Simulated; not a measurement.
Species: Lr I. Configuration: [Rn] 5f14 7s2 7p1.

Calculated with a radial shooting solver on a logarithmic mesh with Libxc functionals: Dirac Kohn-Sham, PBE, spin-unpolarised, spherical densities, point nucleus; open shells are shared between the two j in proportion to 2j + 1.

Energy parts (Ry):
| part | energy |
|---|---|
| total | -75570.9500 |
| kinetic | 100508.8669 |
| electron-nucleus | -202541.7769 |
| Hartree | 27652.6837 |
| exchange-correlation | -1190.7237 |

Orbitals (lengths in bohr, moments of r in powers of bohr; r(90%) holds 90 % of the orbital's charge):
orbital,occ.,eigenvalue (Ry),<1/r>,r(90%),small-component weight
1s1/2,2,-11307.78,154.8,0.0214,1.68e-01
2s1/2,2,-2209.007,40.21,0.0750,4.06e-02
2p1/2,2,-2135.552,39.97,0.0643,4.07e-02
2p3/2,4,-1632.357,26.01,0.0801,3.25e-02
3s1/2,2,-576.7975,14.34,0.183,1.41e-02
3p1/2,2,-543.8181,14.19,0.175,1.41e-02
3p3/2,4,-424.4603,10.47,0.204,1.16e-02
3d3/2,4,-375.4802,10.38,0.181,1.15e-02
3d5/2,6,-353.1789,9.734,0.189,1.10e-02
4s1/2,2,-156.2844,6.131,0.380,5.34e-03
4p1/2,2,-141.0290,6.000,0.380,5.23e-03
4p3/2,4,-108.1983,4.732,0.435,4.30e-03
4d3/2,4,-85.00920,4.561,0.435,4.08e-03
4d5/2,6,-79.30717,4.333,0.451,3.87e-03
4f5/2,6,-48.75347,4.103,0.440,3.52e-03
4f7/2,8,-47.14194,4.017,0.447,3.44e-03
5s1/2,2,-36.67783,2.793,0.754,1.90e-03
5p1/2,2,-30.30475,2.673,0.781,1.79e-03
5p3/2,4,-21.58784,2.182,0.899,1.42e-03
5d3/2,4,-12.48957,1.964,0.996,1.19e-03
5d5/2,6,-11.21821,1.870,1.04,1.11e-03
5f5/2,6,-1.13166,1.367,1.55,6.37e-04
5f7/2,8,-0.93681,1.322,1.61,6.02e-04
6s1/2,2,-5.36771,1.159,1.67,4.65e-04
6p1/2,2,-3.43620,1.031,1.88,3.74e-04
6p3/2,4,-2.07578,0.8150,2.31,2.49e-04
7s1/2,2,-0.47954,0.3774,4.90,5.20e-05
7p1/2,0.333333,-0.19995,0.2829,6.66,2.76e-05
7p3/2,0.666667,-0.12105,0.2241,8.40,1.76e-05

The highest occupied level is 7p3/2 at -1.647 eV. The density falls to 0.001 e/bohr^3 at r = 5.25 bohr.

Time and hardware: the run behind this took 0.27 s of wall time on one thread (processor not recorded).
